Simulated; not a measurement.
A set of 12 reactions (ligand exchange), with CCSD(T)/CBS values in kJ/mol:

```csv
reaction,ΔE
`CS[SiH](F)Cl` + `BCS` → `BCS[SiH](F)Cl` + CH₃SH,-26.6
`C[SiH2]BCl` + `BN` → `BN[SiH2]C` + `BCl`,-62.5
`Cl[CH]([GeH3])Br` + `O[SiH](F)F` → `F[SiH](F)[O][GeH3]` + `ClCBr`,-54.2
`[F][Zn][CH2][SiH3]` + `C[O][SnH]([OH])[Cl]` → `C[O][SnH]([Cl])[O][SiH3]` + `[CH3][Zn][F]`,-101.6
`F[SiH](Cl)Cl` + HCl → `Cl[SiH](Cl)Cl` + H–F,45.5
`CO[SiH](Cl)O[SiH3]` + `N=C(O)F` → `O/C(F)=N/[SiH3]` + `CO[SiH](O)Cl`,55.1
`N=C([SiH3])O[SiH3]` + `O[BH][AlH2]` → `[AlH2][BH]O[SiH3]` + `N=C(O)[SiH3]`,2.0
`[SiH3]SC[SiH2]Cl` + `S[Si](Cl)(Cl)Cl` → `Cl[SiH2]S[Si](Cl)(Cl)Cl` + `CS[SiH3]`,-67.9
`O[SiH2][SiH](F)S` + HI → `F[SiH](S)I` + `O[SiH3]`,-98.4
`CC[SiH2][SeH]` + CH₃SH → `CC[SiH2]SC` + H₂Se,6.4
`[CH3][Zn][CH2]S` + `FC(F)(F)[SeH]` → `[CH3][Zn][Se]C(F)(F)F` + CH₃SH,-143.0
`C[B]([GeH3])[AlH][F]` + `[SiH3]S` → `[F][AlH][S][SiH3]` + `C[BH][GeH3]`,-148.2
```

Isolated molecules relaxed with PBE0-D4/def2-TZVP; ΔE leaves out vibrations. CBS: MP2 limit from def2 TZ/QZ plus the TZ coupled-cluster correction, frozen cores. This one scheme is used for every species. DFT in def2-TZVPP. B3LYP here is the variant with VWN-RPA as its local correlation; programs differ in this. def2 core potentials past Kr. For Br, Ge, I, Se, Sn outer-core shells are correlated without core-valence functions, which leaves a few kJ/mol of doubt a bond. Scalar relativity is left out up to krypton. One conformer a species, not always the lowest. Close contacts that the SMILES don't draw, and that count in the energies: S···B 2.11 Å in `BCS[SiH](F)Cl`.

Give the mean, mean absolute and largest difference (level minus CCSD(T)/CBS, kJ/mol) for: PBE0-D4, B3LYP-D4, ωB97X-V, B2PLYP, PBE, r2SCAN, B3LYP, HF/def2-TZVPP, MP2/def2-TZVPP, CCSD/def2-TZVPP, CCSD(T)/def2-TZVPP, SCS-MP2/def2-QZVPP, HF/CBS(def2), CCSD/CBS(def2). (An estimate is asked.)

The program gave:
```
             level  mean  mean absolute  largest
           PBE0-D4   1.5            5.5     12.7
          B3LYP-D4   0.9            3.9    -10.0
           ωB97X-V   1.2            3.4     -9.4
            B2PLYP   0.2            3.2    -10.7
               PBE   4.5            8.5     19.7
            r2SCAN   0.4            4.1      7.2
             B3LYP   2.3            5.9    -13.7
     HF/def2-TZVPP  -2.7           15.6     42.4
    MP2/def2-TZVPP  -2.6            4.1     -8.7
   CCSD/def2-TZVPP   1.8            4.0     -8.9
CCSD(T)/def2-TZVPP   1.6            2.9      6.8
SCS-MP2/def2-QZVPP  -2.4            3.9     -9.2
      HF/CBS(def2)  -3.0           16.6     42.8
    CCSD/CBS(def2)   0.2            2.5      8.1
```

The largest T1 diagnostic in the set is 0.016, for `[CH3][Zn][F]` (customary mark 0.02).

CCSD(T)/CBS is a level of theory with its own doubt, and the functionals carry their triple-zeta basis error, so these figures describe this set and don't rank the functionals.

Wall-clock times of runs on species here (2 to 15 atoms): PBE0-D4/def2-TZVPP single point (46 runs), 0.15 to 14 s each on 2 to 4 threads, plus one NVIDIA H100 GPU for 4 of the runs; B3LYP-D4/def2-TZVPP single point (46 runs), 0.25 to 22 s each on 2 to 4 threads, plus one NVIDIA H100 GPU for 4 of the runs; CCSD(T)/def2-QZVPP single point (9 runs), 0.75 to 18 s each on 2 to 4 threads, plus one NVIDIA H100 GPU for 2 of the runs; MP2/def2-QZVPP single point (33 runs), 3.4 to 63 s each on 2 to 4 threads, plus one NVIDIA H100 GPU for 6 of the runs; PBE0-D4/def2-TZVP relaxation (46 runs), 0.65 s to 3.2 min each on 2 to 4 threads, plus one NVIDIA H100 GPU for 7 of the runs; PBE0-D4/def2-TZVP vibrational analysis (34 runs), 1.2 s to 4.2 min each on 2 to 4 threads, plus one NVIDIA H100 GPU for one of the runs. They ran on various AMD EPYC, Arm Neoverse and Intel Xeon processors (where recorded). Some hosts and some GPUs were shared, and the program was a development build.
